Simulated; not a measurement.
Species: Th7+. Configuration: [Xe] 4f14 5d10 6s1 6p3 6d1 (not the ground configuration).

Method: Dirac Kohn-Sham, XLYP, spin-unpolarised, spherical densities, finite nucleus; open shells fill j = l - 1/2 first; Fermi nuclear charge, rms radius 5.7848 fm; computed with a radial shooting solver on a logarithmic mesh with Libxc functionals.

Energy parts (eV):
total: -721443.62
kinetic: 872501.14
electron-nucleus: -1844645.85
Hartree: 263194.28
exchange-correlation: -12493.20

Orbitals (lengths in bohr, moments of r in powers of bohr):
orbital,occ.,eigenvalue (eV),<r^2>,<r>,small-component weight
1s1/2,2,-109763.0,0.0002787,0.01411,1.21e-01
2s1/2,2,-20400.92,0.004120,0.05847,2.84e-02
2p1/2,2,-19679.61,0.002849,0.04745,2.85e-02
2p3/2,4,-16245.77,0.004016,0.05741,2.43e-02
3s1/2,2,-5173.482,0.02664,0.1521,9.71e-03
3p1/2,2,-4841.607,0.02396,0.1430,9.67e-03
3p3/2,4,-4055.170,0.03012,0.1610,8.44e-03
3d3/2,4,-3518.292,0.02267,0.1390,8.33e-03
3d5/2,6,-3356.867,0.02432,0.1443,8.02e-03
4s1/2,2,-1361.269,0.1243,0.3316,3.49e-03
4p1/2,2,-1212.008,0.1242,0.3302,3.39e-03
4p3/2,4,-1009.243,0.1524,0.3663,2.92e-03
4d3/2,4,-768.3641,0.1529,0.3642,2.71e-03
4d5/2,6,-730.8427,0.1620,0.3751,2.59e-03
4f5/2,6,-414.8925,0.1586,0.3674,2.25e-03
4f7/2,8,-405.3209,0.1632,0.3728,2.20e-03
5s1/2,2,-362.2444,0.5429,0.6969,1.10e-03
5p1/2,2,-305.1578,0.5928,0.7267,1.01e-03
5p3/2,4,-258.3284,0.7254,0.8043,8.49e-04
5d3/2,4,-174.0505,0.9239,0.9031,6.70e-04
5d5/2,6,-167.0387,0.9784,0.9296,6.38e-04
5f5/2,0,-79.0748,1.925,1.289,3.35e-04
5f7/2,0,-78.1500,1.976,1.306,3.27e-04
6s1/2,1,-119.7321,2.352,1.456,3.09e-04
6p1/2,2,-101.4285,2.765,1.577,2.66e-04
6p3/2,1,-91.1935,3.312,1.727,2.29e-04
6d3/2,1,-66.2161,4.812,2.078,1.66e-04
6d5/2,0,-64.7995,5.027,2.124,1.61e-04
7s1/2,0,-57.8922,8.174,2.720,1.16e-04
7p1/2,0,-51.0226,9.592,2.945,1.03e-04
7p3/2,0,-47.5346,10.91,3.140,9.40e-05
7d3/2,0,-37.2540,14.91,3.658,7.88e-05
7d5/2,0,-36.6618,15.36,3.711,7.76e-05

The highest occupied level is 6d3/2 at -66.216 eV. The configuration is held as typed, so some empty levels lie below it. Summed over all electrons, <r^2> = 36.18 bohr^2, which gives a Langevin (diamagnetic) susceptibility term of -28.7 x 10^-6 cm^3/mol.

Time and hardware: the run behind this took 0.27 s of wall time on one thread (processor not recorded).
